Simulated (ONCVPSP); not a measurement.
Scattering properties, ONCV potential for uranium (U)

- Element: U (Z = 92)
- Generator: ONCVPSP 4.0.1
- Type: optimised norm-conserving Vanderbilt (ONCV)
- Functional: PBEsol
- Relativity: scalar-relativistic
- Frozen core: [Xe] 4f14 5d10
- Valence charge: 14
- Reference configuration: 5f4 6s2 6p6 7s2
- Partial waves: 6s+7s: rc 2.75 bohr, ncon 4, nbas 7, qcut 3.5 1/bohr, 2 projectors; 6p: rc 1.85 bohr, ncon 4, nbas 7, qcut 4.7 1/bohr, 2 projectors, debl 3.4 Ha; d scattering state at 0.19 Ha: rc 2.95 bohr, ncon 4, nbas 8, qcut 3 1/bohr, 2 projectors, debl 1.8 Ha; 5f: rc 1.15 bohr, ncon 4, nbas 7, qcut 10.7 1/bohr, 2 projectors, debl 3.4 Ha
- Local potential: polynomial inside 0.90 bohr (lpopt 3, dvloc0 2 Ha)
- Core correction: none

In the d channel the program set the typed energies aside and used 0.050, 1.850 Ha.

The phase is arctan(r·R′/R) of the radial function R(r), unwrapped; energies in Ha, scanned from -3 to 5 Ha. A pole is an energy at which the radial function vanishes at the test radius. The pseudo phase is shifted by a multiple of π to meet the all-electron one at the reference energy, and phase errors are pseudo minus all-electron; the curves can meet again beyond the range given. Levels narrower than the energy grid can be missing from the lists of poles. Where the grid stepped over a known ghost or core level, its pole and its step of π were put in at the level’s energy.

```
channel  radius (bohr)  reference energy (Ha)  poles, all-electron      poles, pseudo  unbroken range about the reference energy with phases within 0.05 rad  phase error 1 Ha above the reference energy (rad)
      s           2.79                  -0.14          -1.60, 1.84  -1.60, 1.65, 3.22                                                              below 1.9                                             -0.006
      p           1.88                  -0.78                 1.18        -2.67, 1.18                                                            -2.6 to 4.7                                             -0.000
      d           3.00                   0.05           0.52, 3.60         0.52, 3.59                                                              below 0.8                                             +0.002
      f           1.16                  -0.03                 4.23               4.23                                                        the whole range                                             +0.000
```

Note: ghosts flagged at negative energy: s at -232.6 eV, p at -72.7 eV; GHOST(+) flagged for d at 22.9 eV. A true bound ghost makes a file unfit for plane-wave use.

Phases in the d channel:

```json
{"E (Ha)": "-2.98", "all-electron": "1.408", "pseudo": "1.407"}
{"E (Ha)": "-2.76", "all-electron": "1.400", "pseudo": "1.399"}
{"E (Ha)": "-2.54", "all-electron": "1.391", "pseudo": "1.390"}
{"E (Ha)": "-2.32", "all-electron": "1.380", "pseudo": "1.379"}
{"E (Ha)": "-2.10", "all-electron": "1.367", "pseudo": "1.366"}
{"E (Ha)": "-1.88", "all-electron": "1.351", "pseudo": "1.351"}
{"E (Ha)": "-1.66", "all-electron": "1.331", "pseudo": "1.331"}
{"E (Ha)": "-1.44", "all-electron": "1.305", "pseudo": "1.304"}
{"E (Ha)": "-1.22", "all-electron": "1.269", "pseudo": "1.268"}
{"E (Ha)": "-1.00", "all-electron": "1.215", "pseudo": "1.215"}
{"E (Ha)": "-0.78", "all-electron": "1.126", "pseudo": "1.125"}
{"E (Ha)": "-0.56", "all-electron": "0.942", "pseudo": "0.941"}
{"E (Ha)": "-0.34", "all-electron": "0.421", "pseudo": "0.420"}
{"E (Ha)": "-0.12", "all-electron": "-0.724", "pseudo": "-0.724"}
{"E (Ha)": "0.10", "all-electron": "-1.270", "pseudo": "-1.270"}
{"E (Ha)": "0.32", "all-electron": "-1.469", "pseudo": "-1.469"}
{"E (Ha)": "0.54", "all-electron": "-1.578", "pseudo": "-1.579"}
{"E (Ha)": "0.76", "all-electron": "-1.663", "pseudo": "-1.666"}
{"E (Ha)": "0.98", "all-electron": "-1.750", "pseudo": "-1.748"}
{"E (Ha)": "1.20", "all-electron": "-1.873", "pseudo": "-1.872"}
{"E (Ha)": "1.42", "all-electron": "-2.118", "pseudo": "-2.118"}
{"E (Ha)": "1.64", "all-electron": "-2.848", "pseudo": "-2.848"}
{"E (Ha)": "1.86", "all-electron": "-3.931", "pseudo": "-3.931"}
{"E (Ha)": "2.08", "all-electron": "-4.321", "pseudo": "-4.320"}
{"E (Ha)": "2.30", "all-electron": "-4.471", "pseudo": "-4.471"}
{"E (Ha)": "2.52", "all-electron": "-4.551", "pseudo": "-4.551"}
{"E (Ha)": "2.74", "all-electron": "-4.602", "pseudo": "-4.602"}
{"E (Ha)": "2.96", "all-electron": "-4.639", "pseudo": "-4.639"}
{"E (Ha)": "3.18", "all-electron": "-4.668", "pseudo": "-4.668"}
{"E (Ha)": "3.40", "all-electron": "-4.692", "pseudo": "-4.692"}
{"E (Ha)": "3.62", "all-electron": "-4.714", "pseudo": "-4.715"}
{"E (Ha)": "3.84", "all-electron": "-4.736", "pseudo": "-4.737"}
{"E (Ha)": "4.06", "all-electron": "-4.758", "pseudo": "-4.760"}
{"E (Ha)": "4.28", "all-electron": "-4.782", "pseudo": "-4.786"}
{"E (Ha)": "4.50", "all-electron": "-4.812", "pseudo": "-4.819"}
{"E (Ha)": "4.72", "all-electron": "-4.851", "pseudo": "-4.865"}
{"E (Ha)": "4.94", "all-electron": "-4.910", "pseudo": "-4.942"}
```

The phases are scanned on a grid, which can step over a narrow ghost, so a range of agreement may be shorter than given.

Timing: the ONCVPSP run behind this took 3.7 s of wall time on one thread (processor not recorded).
